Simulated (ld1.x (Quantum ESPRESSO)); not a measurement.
# LDA (PZ) ultrasoft dataset for Tm, non-relativistic all-electron reference.

ld1.x (Quantum ESPRESSO) 7.5 was run on this input:

```
&input
   title='Tm', zed=69., rel=0, dft='PZ', iswitch=3,
   config='[Xe] 4f12 5d1 5f-2 6s2 6p0',
   nld=4, rlderiv=3.35, eminld=-6.0, emaxld=5.0, deld=0.02
 /
 &inputp
   pseudotype=3, tm=.true., lloc=-1, rcloc=3.00,
   nlcc=.true.,
   which_augfun='PSQ', rmatch_augfun_nc=.true.,
   file_pseudopw='Tm.UPF', file_wfcaegen='ae.wfc', file_wfcncgen='nc.wfc', file_beta='beta', file_chi='chi', file_wfcusgen='us.wfc'
 /
7
5S  1  0   2.00   0.00  2.15  2.70  0.0
6S  2  0   2.00   0.00  2.15  2.70  0.0
5P  2  1   6.00   0.00  2.00  2.80  0.0
6P  3  1   0.00   0.00  2.00  2.80  0.0
5D  3  2   1.00   0.00  2.00  2.65  0.0
5D  3  2   0.00   1.15  2.00  2.65  0.0
5F  4  3  -2.00  -0.10  2.40  3.10  0.0
 &test
   configts(1)='5s2 5p6 5d1 6s2 6p0'
 /
```

Command:

```bash
ld1.x < Tm.in > Tm.out
```

The program printed (shortened: banner, matrices, multipoles, cross overlaps and the repeated all-electron block are left out):

```
Program LD1 v.7.5

     !!!!!!!!!!!!!!!!!!! WARNING !!!!!!!!!!!!!!!!!!!!!!!
     Message from routine ld1_readin:
     US requires at least two energies per channel 5F
     !!!!!!!!!!!!!!!!!!!!!!!!!!!!!!!!!!!!!!!!!!!!!!!!!!!
     --------------------------- All-electron run ----------------------------

     Tm

     atomic number is 69.00
     dft =PZ   lsd =0 sic =0 latt =0  beta=0.20 tr2=1.0E-14
     Exchange-correlation= PZ
                           (   1   1   0   0   0   0   0)
     mesh =1269 r(mesh) = 101.07810 a.u. xmin = -7.00 dx = 0.01250
     1 Ry =  13.60569312 eV

     n l     nl                  e(Ry)          e(Ha)          e(eV)
     1 0     1S 1( 2.00)     -4045.5146     -2022.7573    -55042.0299
     2 0     2S 1( 2.00)      -654.7287      -327.3643     -8908.0375
     2 1     2P 1( 6.00)      -625.6265      -312.8133     -8512.0828
     3 0     3S 1( 2.00)      -146.4218       -73.2109     -1992.1699
     3 1     3P 1( 6.00)      -133.1501       -66.5751     -1811.5994
     4 0     4S 1( 2.00)       -28.3556       -14.1778      -385.7971
     4 1     4P 1( 6.00)       -22.9930       -11.4965      -312.8363
     3 2     3D 1(10.00)      -108.3348       -54.1674     -1473.9704
     5 0     5S 1( 2.00)        -3.5924        -1.7962       -48.8775
     5 1     5P 1( 6.00)        -2.1482        -1.0741       -29.2275
     4 2     4D 1(10.00)       -13.3061        -6.6531      -181.0393
     4 3     4F 1(12.00)        -1.1045        -0.5523       -15.0280
     5 2     5D 1( 1.00)        -0.2216        -0.1108        -3.0145
     6 0     6S 1( 2.00)        -0.3040        -0.1520        -4.1360
     6 1     6P 1( 0.00)        -0.1113        -0.0557        -1.5143

     final scf error:  6.0E-15 reached in  25 iterations

     Etot =  -25872.863647 Ry,  -12936.431824 Ha, -352018.242999 eV

     Ekin =   25862.714733 Ry,   12931.357367 Ha,  351880.159990 eV
     Encl =  -61560.432165 Ry,  -30780.216083 Ha, -837572.348560 eV
     Eh   =   10354.953848 Ry,    5177.476924 Ha,  140886.324355 eV
     Exc  =    -530.100063 Ry,    -265.050032 Ha,   -7212.378784 eV

     normalization and overlap integrals

     s(1S/1S) =  1.000000  <r> =   0.0220  <r2> =    0.0006  r(max) =   0.0145
     s(2S/2S) =  1.000000  <r> =   0.0932  <r2> =    0.0102  r(max) =   0.0793
     s(2P/2P) =  1.000000  <r> =   0.0789  <r2> =    0.0075  r(max) =   0.0618
     s(3S/3S) =  1.000000  <r> =   0.2386  <r2> =    0.0648  r(max) =   0.2211
     s(3P/3P) =  1.000000  <r> =   0.2283  <r2> =    0.0603  r(max) =   0.2077
     s(4S/4S) =  1.000000  <r> =   0.5360  <r2> =    0.3241  r(max) =   0.4983
     s(4P/4P) =  1.000000  <r> =   0.5462  <r2> =    0.3392  r(max) =   0.5045
     s(3D/3D) =  1.000000  <r> =   0.2012  <r2> =    0.0474  r(max) =   0.1638
     s(5S/5S) =  1.000000  <r> =   1.3170  <r2> =    1.9539  r(max) =   1.1658
     s(5P/5P) =  1.000000  <r> =   1.4870  <r2> =    2.5185  r(max) =   1.2724
     s(4D/4D) =  1.000000  <r> =   0.5721  <r2> =    0.3797  r(max) =   0.5045
     s(4F/4F) =  1.000000  <r> =   0.7246  <r2> =    0.6835  r(max) =   0.4799
     s(5D/5D) =  1.000000  <r> =   2.6350  <r2> =    8.6413  r(max) =   1.8056
     s(6S/6S) =  1.000000  <r> =   3.9977  <r2> =   18.1829  r(max) =   3.3733
     s(6P/6P) =  1.000000  <r> =   5.3774  <r2> =   33.3103  r(max) =   4.4411

     ------------------------ End of All-electron run ------------------------

     --------------------- Generating US pseudopotential ---------------------

      Generating local potential from pseudized AE potential:
      Matching radius rcloc =   3.0000

      Local pseudo, rcloc= 2.977 Estimated cut-off energy=     2.75 Ry

      Computing core charge for nlcc:

       r > 0.99 : true rho core
       r < 0.99 : rho core = a sin(br)/r    a=  22.61  b=   2.68

      Integrated core pseudo-charge :  11.79
      Wfc-us  5S rcutus= 2.694  Estimated cut-off energy=     8.03 Ry
      Wfc-us  6S rcutus= 2.694  Estimated cut-off energy=    16.40 Ry
      Wfc-us  5P rcutus= 2.832  Estimated cut-off energy=    10.97 Ry
      Wfc-us  6P rcutus= 2.832  Estimated cut-off energy=    20.62 Ry
      Wfc-us  5D rcutus= 2.627  Estimated cut-off energy=    16.55 Ry
      Wfc-us  5D rcutus= 2.627  Estimated cut-off energy=    27.99 Ry
      Wfc-us  5F rcutus= 3.130  Estimated cut-off energy=    14.19 Ry

     Q pseudized with Bessel functions
     Expected ecutrho=     113.9599 due to l1=  2   l2=  3

     ------------------- End of pseudopotential generation -------------------

     Computing logarithmic derivative in   3.35235
     Computing logarithmic derivative in   3.35235
     Computing the partial wave expansion
     R is outside the sphere for l=    0 j= 0.00
     R is outside the sphere for l=    0 j= 0.00
     R is outside the sphere for l=    1 j= 0.00
     R is outside the sphere for l=    1 j= 0.00
     R is outside the sphere for l=    2 j= 0.00
     R is outside the sphere for l=    2 j= 0.00
     R is outside the sphere for l=    3 j= 0.00

     ---------------------- Testing the pseudopotential ----------------------

     Tm

     atomic number is 69.00   valence charge is 11.00
     dft =PZ   lsd =0 sic =0 latt =0  beta=0.20 tr2=1.0E-14
     mesh =1269 r(mesh) = 101.07810 xmin = -7.00 dx = 0.01250

     n l     nl             e AE (Ry)        e PS (Ry)    De AE-PS (Ry)
     1 0     5S   1( 2.00)       -3.59243       -3.59243        0.00000
     2 1     5P   1( 6.00)       -2.14818       -2.14818        0.00000
     3 2     5D   1( 1.00)       -0.22156       -0.22156        0.00000
     2 0     6S   1( 2.00)       -0.30399       -0.30399        0.00000
     3 1     6P   1( 0.00)       -0.11130       -0.11130        0.00000

     eps = 1.6E-15  iter =  1

     Etot =  -25872.863647 Ry,  -12936.431824 Ha, -352018.242999 eV
     Etotps =  -100.085136 Ry,     -50.042568 Ha,   -1361.727653 eV

     Ekin =      14.426665 Ry,       7.213333 Ha,     196.284777 eV
     Encl =    -128.924749 Ry,     -64.462375 Ha,   -1754.110574 eV
     Ehrt =      58.802977 Ry,      29.401489 Ha,     800.055261 eV
     Ecxc =     -35.791688 Ry,     -17.895844 Ha,    -486.970728 eV
     (Ecc =     -22.074056 Ry,     -11.037028 Ha,    -300.332837 eV)
     Epseu=      -8.598341 Ry,      -4.299171 Ha,    -116.986389 eV

     ---------------------- End of pseudopotential test ----------------------
```

Generation and configuration tests took about 1.4 s on one core of a shared server CPU.
